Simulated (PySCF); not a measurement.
Predicted microwave data (PySCF 2.14.0, PBE0-D3(BJ)/def2-SVP geometry optimisation, gas phase) for one isomer of C8H8O:

| Quantity | Value |
| --- | --- |
| Rotational constants | A = 3602, B = 1364, C = 1254 MHz |
| Dipole components | \|μa\| = 2.86 D, \|μb\| = 1.67 D, \|μc\| = 0.42 D |
| Inertial defect | -107.55 u·Å² |
| κ | -0.91 |

Task: Which structure is it? (One computed conformer of each.)
A. `[CH3:1][c:2]1[cH:3][cH:4][cH:5][c:6]([CH:7]=[O:8])[cH:9]1` with C5–C6–C7–O8 0° (3-methylbenzaldehyde)
B. `C1=CC=C2OCCC2=C1` (2,3-dihydrobenzofuran)
C. `[O:1]=[CH:2][CH2:3][c:4]1[cH:5][cH:6][cH:7][cH:8][cH:9]1` with O1–C2–C3–C4 -125°, C2–C3–C4–C5 -99°
D. `[CH:1]#[C:2][C:3]#[C:4][C@H:5]([CH3:6])[C:7]([CH3:8])=[O:9]` with C4–C5–C7–C8 -40°
E. `[O:1]=[CH:2][C:3]1=[CH:4][C@@H:5]2[CH:6]=[CH:7][C@H:8]1[CH2:9]2` with O1–C2–C3–C4 177°
F. `O=c1c(ccccc1)C`

Result: E. It is O=CC1=C[C@@H]2C=C[C@H]1C2, a near-prolate asymmetric top, point group C1. The candidates at the same level (rigid rotor, commonest isotopes):

```
                   SMILES  A (MHz)  B (MHz)  C (MHz)  μa (D)  μb (D)  μc (D)  Δ (u·Å²)  point group                        rotor
           Cc1cccc(C=O)c1     3581     1128    862.3    3.60    0.51    0.04     -3.18            –               asymmetric top
     C#CC#C[C@H](C)C(C)=O     3274    791.2    667.0    1.29    0.51    1.23    -35.47           C1  near-prolate asymmetric top
O=CC1=C[C@@H]2C=C[C@H]1C2     3602     1364     1254    2.86    1.67    0.42   -107.55           C1  near-prolate asymmetric top
             Cc1cccccc1=O     2657     1617     1012    3.04    2.13    0.09     -3.23      near Cs               asymmetric top
             O=CCc1ccccc1     4092    980.6    857.4    2.24    1.31    0.35    -49.44           C1  near-prolate asymmetric top
          c1ccc2c(c1)CCO2     3681     1557     1109    0.92    1.40    0.00     -6.36           Cs               asymmetric top
```

`Cc1cccccc1=O` has A 26 % too low; `C#CC#C[C@H](C)C(C)=O` has C 47 % too low; `Cc1cccc(C=O)c1` has C 31 % too low; `O=CCc1ccccc1` has C 32 % too low; `c1ccc2c(c1)CCO2` has B 14 % too high. No structure here is proved a minimum.

Cost: 6 timed runs behind this (PBE0-D3(BJ)/def2-SVP geometry optimisation; inputs of 17 atoms) took 62 s to 2.7 min of wall time each (median 1.8 min), on one thread of Intel Xeon Platinum 8488C (where recorded). Some hosts were shared, so the times are rough.
